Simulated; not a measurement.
Consider the formal exchange of groups at the Si–C bond: `B[SiH2]/C=C/O` + `O=COC[SiH3]` → `B[SiH2]OC[SiH3]` + `O=C/C=C\O`.

Gas-phase electronic energies from the program, PBE0-D4/def2-TZVP geometries. CBS: MP2 limit from def2 TZ/QZ plus the TZ coupled-cluster correction, frozen cores. Double bonds are as drawn, so ΔE can hold a change between cis and trans. Each species was taken in one conformer, which may not be the lowest.

```csv
species,CCSD(T)/CBS(def2) energy (Eh)
`B[SiH2]/C=C/O`,-469.29642
`O=COC[SiH3]`,-519.12020
`B[SiH2]OC[SiH3]`,-721.56493
`O=C/C=C\O`,-266.88308
```

Question: Work out ΔE.

Answer: ΔE = (-721.56493) + (-266.88308) − (-469.29642) − (-519.12020) = -0.03139 Eh = -82.4 kJ/mol.

Largest T1 diagnostic among the species: 0.018.

From PBE to PBE0 (25 % exact exchange), in def2-TZVPP and without D4, ΔE moves by −7.6 kJ/mol. In def2-TZVPP, CCSD(T) changes the Hartree–Fock value by +64.1 kJ/mol (the triples alone add +9.7 kJ/mol) and MP2 changes it by +75.2 kJ/mol.

Wall-clock time of a run on species here: PBE0-D4/def2-TZVP vibrational analysis, 84 s. It ran on 2 threads (processor not recorded). Development build of the program.
